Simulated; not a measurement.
`C[Si]N(C)C` → `C=CCN[SiH3]`  (isomerisation)

Isolated molecules relaxed with PBE0-D4/def2-TZVP; ΔE leaves out vibrations. CCSD(T)/CBS adds triple-zeta CCSD(T) − MP2 to the extrapolated MP2 energy (def2 sets, frozen cores). DFT in def2-TZVPP. Each species was taken in one conformer, which may not be the lowest.

```tsv
level	ΔE (kJ/mol)	difference from CCSD(T)/CBS
PBE-D4	15.7	17.9
revPBE-D4	16.0	18.2
ωB97X-V	-3.9	-1.7
PBE-QIDH	0.5	2.7
BLYP	-0.5	1.7
r2SCAN	-0.9	1.3
HF/def2-SVP	-25.9	-23.7
HF/def2-TZVPP	-39.0	-36.8
MP2/def2-TZVPP	-0.9	1.3
CCSD(T)/def2-TZVPP	0.4	2.6
CCSD(T)/CBS	-2.2	0
```

Largest T1 diagnostic among the species: 0.014.

At CCSD(T), def2-SVP lies +5.6 kJ/mol from the extrapolated value and def2-TZVPP +2.6 kJ/mol. In def2-TZVPP, CCSD(T) changes the Hartree–Fock value by +39.4 kJ/mol (the triples alone add +3.6 kJ/mol) and MP2 changes it by +38.1 kJ/mol. From PBE to PBE0 (25 % exact exchange), in def2-TZVPP and without D4, ΔE moves by −7.1 kJ/mol.

CCSD(T)/CBS has its own doubt, a few kJ/mol and more with outer-core shells, so smaller differences from it don't rank the levels.

Wall-clock times of runs on species here (14 atoms): revPBE-D4/def2-TZVPP single point (2 runs), 2.6 to 2.9 s each; CCSD(T)/def2-TZVPP single point (2 runs), 3.8 to 5.4 min each. They ran on 4 threads of Arm Neoverse V2 (where recorded). Some hosts were shared, so the times are rough. The program was a development build.
